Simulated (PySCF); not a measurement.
## Substituent effects on chemical shifts

Parent skeleton `[CH2:1]=[C:2]([CH2-:3])[CH3:4]`; one hydrogen on atom 1 is replaced by X. Hydrogens on one atom are averaged.

- coordinates at the GFN2-xTB level
- GIAO PBE0/pcSseg-1 shieldings
- code: PySCF 2.14
- one computed conformer, rapidly exchanging positions averaged, no relativistic terms, no solvent model

Shifts are taken against calculated references (same method and geometry level): 13C (186.93 ppm), 1H (31.72 ppm) against TMS.

(1) Give δ (ppm) for X = OCF3, CH3, OC2H5.

(2) Which position responds most, and to which substituents?

Answers

(1) 
```tsv
X	SMILES	C1	C2	C3	C4	H(C1)	H(C3)	H(C4)
OCF3	[CH2-]/C(C)=C\OC(F)(F)F	113.4	150.7	62.8	22.1	5.33	2.71	1.37
CH3	[CH2-]/C(C)=C\C	52.5	144.0	40.5	29.5	1.67	1.58	1.51
OC2H5	[CH2-]/C(C)=C\OCC	109.4	142.8	43.7	24.3	4.24	2.00	1.40
```

(2) C1: from 52.5 ppm with CH3 to 113.4 ppm with OCF3.

Run times: 3 timed runs behind this (PBE0/pcSseg-1 NMR shielding; inputs of 14 to 18 atoms) took 57 s to 2 min of wall time each, on one thread of Intel Xeon at 2.5 GHz. The hosts were shared, so the times are rough.
